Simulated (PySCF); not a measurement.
CH₄O, charge +1, doublet, geometry from GFN2-xTB (a state made from the parent by changing its charge; the spin is typed, not shown lowest); DF-MP2/def2-SVP in PySCF.

This input is right and runs as meant.

The PySCF input:
```python
from pyscf import gto, scf, mp

mol = gto.M(
    atom='''
C    -0.082037    0.604932    0.114824
O     0.060677   -0.683665   -0.174940
H    -1.181986    0.862145    0.113912
H     0.624829   -1.229700    0.412463
H     0.439107    0.991989    0.997121
H     0.124851    1.215294   -0.812918
''',
    basis='def2-svp',
    charge=1,
    spin=1,
    verbose=4,
)

mf = scf.UHF(mol)
mf = mf.density_fit(auxbasis='def2-universal-jkfit')
mf.kernel()

pt = mp.MP2(mf, frozen=2)
pt.kernel()
print('E(MP2) = %.10f' % pt.e_tot)
```

It converges to -114.89479 Eh.

Edit:
```diff
-pt = mp.MP2(mf, frozen=2)
+pt = mp.MP2(mf)
 pt.kernel()
+pt.frozen = 2
 print('E(MP2) = %.10f' % pt.e_tot)
```

Problem. Predict the outcome of the edited job.

Solution. frozen was set behind kernel(). The run ends without an error, but with the wrong result: -114.90034 Eh against -114.89479 Eh for the correct input (-3.49 kcal/mol). Signs: MP2 correlation energy -0.3074 Eh in place of -0.3019 Eh.

Edit:
```diff
-pt = mp.MP2(mf, frozen=2)
+pt = mp.MP2(mf, frozen=[1, 2])
 pt.kernel()
```

Problem. Predict the outcome of the edited job.

Solution. The frozen orbitals were listed from 1, but PySCF counts from 0. The run ends without an error, but with the wrong result: -114.83779 Eh against -114.89479 Eh for the correct input (35.76 kcal/mol). Signs: MP2 correlation energy -0.2449 Eh in place of -0.3019 Eh.

Edit:
```diff
 pt.kernel()
-print('E(MP2) = %.10f' % pt.e_tot)
+print('E(MP2) = %.10f' % pt.e_corr)
```

Problem. Predict the outcome of the edited job.

Solution. pt.e_corr was printed as the total energy. The run ends without an error and prints the correlation energy, -0.30185 Eh, under the name of the total, which is -114.89479 Eh.

Edit:
```diff
-pt = mp.MP2(mf, frozen=2)
+pt = mp.MP2(mf)
 pt.kernel()
```

Problem. What happens when this is run?

Solution. frozen was left out, so core electrons are correlated in a valence basis. The run ends without an error, but with the wrong result: -114.90034 Eh against -114.89479 Eh for the correct input (-3.49 kcal/mol). Signs: MP2 correlation energy -0.3074 Eh in place of -0.3019 Eh.
